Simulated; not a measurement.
Reactions of `CBCCF`.

Calculated with an electronic-structure code (gas phase, PBE0-D4/def2-TZVP geometries, no zero-point term in ΔE). CBS: MP2 limit from def2 TZ/QZ plus the TZ coupled-cluster correction, frozen cores. This one scheme is used for every species. DFT in def2-TZVPP. For Ga outer-core shells are correlated without core-valence functions, which leaves a few kJ/mol of doubt a bond. Scalar relativity is left out up to krypton. One conformer a species, not always the lowest. Close contacts that the SMILES don't draw, and that count in the energies: S···B 2.15 Å in `CBCS`.

```tsv
reaction	r2SCAN-D4 (kcal/mol)	CCSD(T)/CBS(def2) (kcal/mol)
`CBCCF` + CH₃OH → `CBOC` + `CCF`	-36.2	-35.8
`CBCCF` + `[NH2][AlH2]` → `FC[NH][AlH2]` + `CBC`	0.7	1.7
`CBCCF` + `[CH3][GaH][F]` → `C[BH][Ga]([CH3])[F]` + `CCF`	4.4	3.4
`CBCCF` + CH₃OH → `CBCOC` + `CF`	11.1	12.1
`CBCCF` + `O[SiH2][SiH3]` → `CBO[SiH2][SiH3]` + `CCF`	-33.0	-33.1
`CBCCF` + `N[SiH3]` → `FCN[SiH3]` + `CBC`	-0.5	0.6
`CBCCF` + H₂S → `CBCS` + `CF`	0.8	1.7
`CBCCF` + `[CH3][GaH2]` → `C[BH][GaH][CH3]` + `CCF`	5.0	4.2
`CBCCF` + `NBO` → `NBOCCF` + `BC`	22.4	22.3
`CBCCF` + `CCS` → `CBSCC` + `CCF`	-24.7	-23.8
```

Largest T1 diagnostic: 0.013, for `[CH3][GaH][F]`.

Wall times of runs on species here (3 to 14 atoms): PBE0-D4/def2-TZVPP single point (24 runs), 0.25 to 6.5 s each; PBE0-D4/def2-TZVP vibrational analysis (18 runs), 2.9 s to 4.1 min each. They ran on 2 to 4 threads of various AMD EPYC, Arm Neoverse and Intel Xeon processors (where recorded). Some hosts were shared, and the program was a development build.
